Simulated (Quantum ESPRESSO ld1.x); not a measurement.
All-electron atom: At III in [Hg] 6p3.

All-electron calculation, scalar-relativistic Kohn-Sham, LDA (Slater exchange, Perdew-Wang correlation), spin-polarised, spherical densities, point nucleus; open shells are filled with parallel spins first. Program: ld1.x of Quantum ESPRESSO 7.5.

Energy parts (eV):
part                      energy
total                  -621914.1
kinetic                 710814.1
electron-nucleus      -1557503.3
Hartree                 235623.7
exchange-correlation    -10848.5

Orbitals (lengths in bohr, moments of r in powers of bohr):
orbital	occ.	eigenvalue (eV)	<1/r>
1s up	1	-95890.3	107.3
1s down	1	-95890.2	107.3
2s up	1	-17400.9	25.23
2s down	1	-17400.8	25.23
2p up	3	-14803.2	21.85
2p down	3	-14803.1	21.85
3s up	1	-4259.77	9.338
3s down	1	-4259.73	9.338
3p up	3	-3523.16	8.369
3p down	3	-3523.11	8.369
3d up	5	-2806.37	7.832
3d down	5	-2806.33	7.832
4s up	1	-1017.16	4.042
4s down	1	-1017.09	4.042
4p up	3	-775.956	3.611
4p down	3	-775.880	3.611
4d up	5	-507.725	3.254
4d down	5	-507.641	3.255
4f up	7	-214.058	2.883
4f down	7	-213.967	2.883
5s up	1	-205.923	1.747
5s down	1	-205.731	1.747
5p up	3	-136.086	1.502
5p down	3	-135.864	1.503
5d up	5	-58.9121	1.171
5d down	5	-58.4428	1.178
5f up	0	-6.0478	0.3527
5f down	0	-5.0069	0.2917
6s up	1	-38.2806	0.6833
6s down	1	-36.5356	0.6913
6p up	3	-24.1189	0.5411
6p down	0	-22.1571	0.5398
6d up	0	-10.7043	0.3546
6d down	0	-9.4185	0.3287
7s up	0	-11.4561	0.3028
7s down	0	-10.7233	0.2877
7p up	0	-7.8587	0.2416
7p down	0	-7.4642	0.2311

The highest occupied level is 6p up at -24.119 eV. Summed over all electrons, <r^2> = 54.16 bohr^2, which gives a Langevin (diamagnetic) susceptibility term of -42.9 x 10^-6 cm^3/mol.

The calculation behind this needed 1.1 s (wall time) on one thread of Intel Xeon at 2.6 GHz. The host was shared with other jobs, which can slow a run.
